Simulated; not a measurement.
A nudged elastic band was laid between two geometries of AlFH5OSi (9 atoms, charge 1, multiplicity 1).

Computed with UKS BLYP-D4/6-31G.

```
movable images  : 5
climbing image  : yes
spring          : 5.0 eV/Å²
optimiser       : quadratic models (default)
start path      : through a guess of the saddle point
force threshold : 0.05 eV/Å
iteration limit : 60
end points      : relaxed
```

Initial state:

```xyz
9
Properties=species:S:1:pos:R:3
F -1.152 2.440 -1.629
Al -0.540 0.851 -1.564
O -0.170 0.540 0.234
Si 0.528 -1.001 1.073
H -0.234 -0.314 -2.571
H -0.363 1.290 0.852
H 1.892 -0.580 1.521
H 0.498 -1.954 -0.078
H -0.461 -1.271 2.162
```

Final state:

```xyz
9
Properties=species:S:1:pos:R:3
F -1.316 2.825 -0.915
Al -0.627 1.326 -0.550
O -0.019 0.088 0.356
Si 0.620 -1.217 1.404
H -0.313 0.409 -2.459
H -0.617 1.062 -2.716
H 1.965 -0.725 1.847
H 0.685 -2.425 0.517
H -0.377 -1.342 2.517
```

Question: What changes between the two ends?

Answer: Bonds broken: Al2–H5, O3–H6. Bonds formed: H5–H6. AlFH5OSi becomes AlFH3OSi + H2.

Question: Give the energies along the band, and the barrier.

Answer: It converged. The highest image is number 4 of 0 to 6, 2.53 eV above the first end and 1.05 eV above the last; the last end lies 1.49 eV above the first. Neighbouring images differ by up to 1.2 eV, so the band resolves the path poorly. A vibrational analysis at the climbing image gives one clearly imaginary mode, 1304i cm⁻¹, and a faint second one (22i cm⁻¹) that may be numerical noise or a soft torsion: probably a first-order saddle point. The orbitals stay closed-shell, which can raise the energy where a bond breaks towards radicals; this wasn't checked here. Limits of this set-up: no polarisation functions, the dipole of an ion depends on the origin.

```tsv
image	path coordinate (Å)	energy (eV)	Al2–H5 (Å)	O3–H6 (Å)	H5–H6 (Å)
0	0.00	0.00	1.57	0.99	3.78
1	1.65	1.09	1.55	1.22	3.58
2	3.31	1.24	1.57	3.19	3.76
3	4.96	1.32	1.57	3.92	3.08
4	6.61	2.53	1.72	3.55	1.12
5	7.76	1.52	2.13	3.42	0.77
6	8.90	1.49	2.14	3.28	0.76
```

Question: What is the geometry of the highest image?

Answer: 
```xyz
9
Properties=species:S:1:pos:R:3
F -1.490 2.332 -1.039
Al -0.377 0.872 -0.913
O 0.081 -0.219 0.240
Si 0.658 -1.443 1.414
H -0.247 1.414 -2.542
H -0.976 2.169 -2.161
H 2.087 -1.077 1.686
H 0.505 -2.760 0.712
H -0.241 -1.287 2.603
```

The band took 29 iterations and about 7 core-minutes.

Time of the run: 6.8 min on 1 thread of Arm Neoverse V2 (shared host), peak memory 0.12 GiB.
